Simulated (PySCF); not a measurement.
One of the candidates below gave these computed data.

All candidates are C9H10.

* Polarisability: 103.9 au [B3LYP/def2-SVPD]
* Dipole: 0.17 D [B3LYP/def2-SVPD]
* UV, first state: lowest singlet excitation: 5.39 eV (230 nm, f = 0.002) [TDDFT B3LYP/def2-SVPD]
* Rotational structure: rotational constants A, B, C: 4.330, 0.919, 0.890 GHz [PBE0-D3(BJ)/def2-SVP]

The electronic properties come from PySCF, for the isolated species, density fitting. Levels stand in brackets. Isolated species at its PBE0-D3(BJ)/def2-SVP geometry, gas phase.

Task: Which candidate is it?
A. `C#CC#CCC(=C)CC`
B. `Cc1ccc2c(c1)CC2`
C. `CC#C[C@@]12[C@H]3C[C@@H]1[C@@H]2C3`
D. `C=C/C=C/C(=C)C#CC`
E. `C#C/C=C\C(C=C)=C/C`

Result: C. It is `CC#C[C@@]12[C@H]3C[C@@H]1[C@@H]2C3`. Numbering: `[CH3:1][C:2]#[C:3][C@@:4]12[C@H:5]3[CH2:6][C@@H:7]1[C@@H:8]2[CH2:9]3`. Its formula, C9H10, gives 5 degrees of unsaturation: 3 rings and 2 π bonds in the structure found. By its constants the optimised geometry is an asymmetric top.

The others, at the same levels:
- `Cc1ccc2c(c1)CC2` fails: its computed lowest singlet excitation is 5.07 eV (245 nm, f = 0.042) (against 5.39 eV), rotational constant A is 3.930 GHz (against 4.330 GHz) and smallest rotational constant is 0.982 GHz (against 0.890 GHz).
- `C#C/C=C\C(C=C)=C/C` fails: its computed lowest singlet excitation is 4.19 eV (296 nm, f = 0.304) (against 5.39 eV), static isotropic polarisability is 122.3 au (against 103.9 au) and rotational constant A is 2.556 GHz (against 4.330 GHz).
- `C=C/C=C/C(=C)C#CC` fails: its computed lowest singlet excitation is 4.45 eV (279 nm, f = 0.628) (against 5.39 eV), static isotropic polarisability is 130.3 au (against 103.9 au) and rotational constant A is 2.037 GHz (against 4.330 GHz).
- `C#CC#CCC(=C)CC` fails: its computed lowest singlet excitation is 4.61 eV (269 nm, f = 0.000) (against 5.39 eV), static isotropic polarisability is 116.6 au (against 103.9 au) and rotational constant A is 3.001 GHz (against 4.330 GHz).

Each candidate is one conformer, not necessarily the lowest. Dipoles, sizes and rotational constants follow the conformer. The torsions of the flexible species, by atom-mapped SMILES:
- `[CH:1]#[C:2]/[CH:3]=[CH:4]\[C:5]([CH:6]=[CH2:7])=[CH:8]/[CH3:9]`: C3–C4–C5–C6 11°, C4–C5–C6–C7 -140°
- `[CH2:1]=[CH:2]/[CH:3]=[CH:4]/[C:5](=[CH2:6])[C:7]#[C:8][CH3:9]`: C1–C2–C3–C4 180°, C3–C4–C5–C6 180°
- `[CH:1]#[C:2][C:3]#[C:4][CH2:5][C:6](=[CH2:7])[CH2:8][CH3:9]`: C4–C5–C6–C7 130°, C5–C6–C8–C9 -57°

Wall time of the runs with 19 atoms in the input: PBE0-D3(BJ)/def2-SVP geometry optimisation (5 runs), 57 s to 7 min each; TDDFT B3LYP/def2-SVPD (5 runs), 1.9 to 9.9 min each. They ran on one thread of Arm Neoverse N1 (where recorded). This isn't a like-for-like benchmark. Some hosts were shared with other jobs.
